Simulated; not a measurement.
`CC[SiH2][SeH]` + NH₃ → `N[SiH2][SeH]` + `CC`  (ligand exchange at the Si–C bond)

Gas-phase electronic energies from the program, PBE0-D4/def2-TZVP geometries. CCSD(T)/CBS is the MP2 limit (def2-TZVPP, def2-QZVPP) plus CCSD(T) − MP2 in def2-TZVPP, frozen cores. This one scheme is used for every species. Functionals use def2-TZVPP. For Se outer-core shells are correlated without core-valence functions, which leaves a few kJ/mol of doubt a bond. Scalar relativity is left out up to krypton. One conformer a species, not always the lowest.

```json
{"level": "PBE-D4", "ΔE (kJ/mol)": "-52.6", "difference from CCSD(T)/CBS": "3.4"}
{"level": "PBE0-D4", "ΔE (kJ/mol)": "-54.3", "difference from CCSD(T)/CBS": "1.7"}
{"level": "B2PLYP", "ΔE (kJ/mol)": "-63.8", "difference from CCSD(T)/CBS": "-7.8"}
{"level": "r2SCAN", "ΔE (kJ/mol)": "-60.8", "difference from CCSD(T)/CBS": "-4.8"}
{"level": "HF/def2-TZVPP", "ΔE (kJ/mol)": "-74.0", "difference from CCSD(T)/CBS": "-18.0"}
{"level": "MP2/def2-TZVPP", "ΔE (kJ/mol)": "-56.5", "difference from CCSD(T)/CBS": "-0.5"}
{"level": "CCSD/def2-TZVPP", "ΔE (kJ/mol)": "-58.4", "difference from CCSD(T)/CBS": "-2.4"}
{"level": "CCSD(T)/def2-TZVPP", "ΔE (kJ/mol)": "-56.0", "difference from CCSD(T)/CBS": "0.0"}
{"level": "MP2/def2-QZVPP", "ΔE (kJ/mol)": "-56.7", "difference from CCSD(T)/CBS": "-0.7"}
{"level": "HF/CBS(def2)", "ΔE (kJ/mol)": "-74.7", "difference from CCSD(T)/CBS": "-18.7"}
{"level": "CCSD(T)/CBS", "ΔE (kJ/mol)": "-56.0", "difference from CCSD(T)/CBS": "0"}
```

Largest T1 diagnostic among the species: 0.009.

In def2-TZVPP, CCSD(T) changes the Hartree–Fock value by +17.9 kJ/mol (the triples alone add +2.3 kJ/mol) and MP2 changes it by +17.4 kJ/mol. The D4 term adds +7.0 kJ/mol with B3LYP and +4.1 kJ/mol with PBE0; it sums over pairs of atoms, weighted by their polarisabilities, and B3LYP, whose exchange is more repulsive, gets the larger term.

B3LYP here is the variant with VWN-RPA as its local correlation; programs differ in this.

CCSD(T)/CBS has its own doubt, a few kJ/mol and more with outer-core shells, so smaller differences from it don't rank the levels.

Wall-clock times of runs on species here (4 to 12 atoms): PBE-D4/def2-TZVPP single point (4 runs), 0.75 to 2.8 s each on 2 to 4 threads; PBE0-D4/def2-TZVPP single point (4 runs), 0.46 to 3.6 s each on 2 to 4 threads; PBE0-D4/def2-TZVP relaxation (4 runs), 2.4 to 92 s each on 2 to 4 threads; MP2/def2-QZVPP single point (2 runs), 23 to 24 s each on 2 to 4 threads; CCSD(T)/def2-TZVPP single point (4 runs), 1.6 s to 3.2 min each on 2 to 4 threads; CCSD(T)/def2-QZVPP single point (2 runs), 10 s to 4.8 min each on 2 threads. They ran on various AMD EPYC and Arm Neoverse processors (where recorded). Some hosts were shared, so the times are rough. The program was a development build.
